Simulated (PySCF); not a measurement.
How the method moves the HOMO and LUMO of `N[SiH2][CH2][GeH3]`

Compound: CH₉GeNSi.
Atom-mapped SMILES: `[NH2:1][SiH2:2][CH2:3][GeH3:4]` (hydrogens: H5, H6 on N1; H7, H8 on Si2; H9, H10 on C3; H11, H12, H13 on Ge4)

Structure used (PBE0-D3(BJ)/def2-SVP), in Å, numbered top down from 1:
```
atom  x, y, z in Å
N1    -1.718    0.785   -0.324
Si2   -1.105   -0.836   -0.211
C3     0.721   -0.813   -0.637
Ge4    1.653    0.726    0.143
H5    -1.691    1.279   -1.209
H6    -2.546    1.042    0.201
H7    -1.799   -1.844   -1.086
H8    -1.316   -1.256    1.208
H9     0.861   -0.786   -1.730
H10    1.196   -1.743   -0.283
H11    1.232    0.928    1.611
H12    3.179    0.490    0.100
H13    1.339    2.004   -0.656
```

Basis pcSseg-1 throughout (PySCF), one geometry. The structure is a single PBE0-D3(BJ)/def2-SVP conformer in the gas phase; no vibrational or solvent corrections. The calculation is non-relativistic, for germanium too.

Question: How do the orbital energies, the gap and the dipole change with the method?

Answer: 
```csv
method,kind,HOMO (eV),LUMO (eV),gap (eV),μ (D),SCF cycles
BLYP,GGA,-5.76,-0.06,5.70,1.32,13
OPBE,GGA,-5.87,0.11,5.98,1.27,12
PBE,GGA,-5.89,-0.12,5.77,1.31,13
B97-D,GGA,-5.91,0.01,5.91,1.31,13
KT2,GGA,-5.99,-0.25,5.73,1.27,12
LDA,LDA,-5.99,-0.31,5.68,1.33,13
KT3,GGA,-5.99,-0.20,5.79,1.24,12
BP86,GGA,-6.01,-0.13,5.88,1.32,13
B3LYP,global hybrid,-7.07,0.46,7.54,1.31,11
HF,Hartree–Fock,-10.75,3.76,14.51,1.34,10
```

The HOMO spans 4.99 eV, from BLYP down to HF, and the gap runs from 5.68 eV (LDA) to 14.51 eV (HF). Over the methods BLYP (0 %), OPBE (0 %), PBE (0 %), B97-D (0 %), KT2 (0 %), LDA (0 %), KT3 (0 %), BP86 (0 %), B3LYP (20 %), HF (100 %), a straight line through the gap against the share of exact exchange rises by 0.87 eV for each 10 % (correlation coefficient 0.999). The dipole ranges from 1.24 D (KT3) to 1.34 D (HF). This basis has no diffuse functions.

Timing: 10 timed runs behind this (inputs of 13 atoms) needed 7.5 to 17 s of wall time each (median 16 s), on one thread of Arm Neoverse V2. Among them: HF/pcSseg-1 NMR shielding, 7.5 s; LDA/pcSseg-1 NMR shielding, 15 s; OPBE/pcSseg-1 NMR shielding, 16 s; KT3/pcSseg-1 NMR shielding, 16 s; BLYP/pcSseg-1 NMR shielding, 16 s; B97-D/pcSseg-1 NMR shielding, 17 s. The times give a sense of scale, and aren't a controlled comparison. The hosts were shared with other jobs.
